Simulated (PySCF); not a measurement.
**Lr⁹³⁺ (lawrencium, charge +93): UHF calculation**

Configuration: [Ne], closed-shell 1S. All numbers are calculated (PySCF 2.14, the spin-free X2C one-electron Hamiltonian (Gaussian nucleus), in an uncontracted even-tempered set (18 s from 89 bohr⁻², ratio 2.2; 13 p from 120 bohr⁻², ratio 2.2; 5 d from 440 bohr⁻², ratio 2.4; 5 f from 660 bohr⁻², ratio 2.4; 4 g from 990 bohr⁻², ratio 2.4)).

| Item | Value |
| --- | --- |
| Total energy | -23703.034066 hartree |
| One-electron energy | -24777.9800 hartree |
| Hartree (Coulomb) energy | 1306.8421 hartree |
| Exchange energy | -231.8962 hartree |
| ⟨S²⟩ | 0.0000 |
| ⟨L²⟩ | 0.000 |
| Sum of ⟨r⟩ | 0.3797 bohr |
| Sum of ⟨r²⟩ | 0.02013 bohr² |

```tsv
shell	electrons	mean orbital energy (hartree)	rms radius, mean of both spins (bohr)
1s	2	-6051.21888	0.0127
2s	2	-1480.63685	0.0509
2p	6	-1260.72945	0.0494
```

Spin-orbit coupling, which splits the p, d and f shells strongly at this Z, is absent.

Densities and radii are taken from the X2C orbitals without a picture-change correction, which distorts them close to the nucleus.

Spin-orbit constants ζ (cm⁻¹) from the X2C one-electron operator on these orbitals: bare nucleus, nucleus screened by l(l+1)(2l+1)/3 electrons, and screened by the Breit-Pauli mean field of the electrons.

```csv
shell,bare,screened nucleus,mean field
2p,31800000,31180000,31080000
```
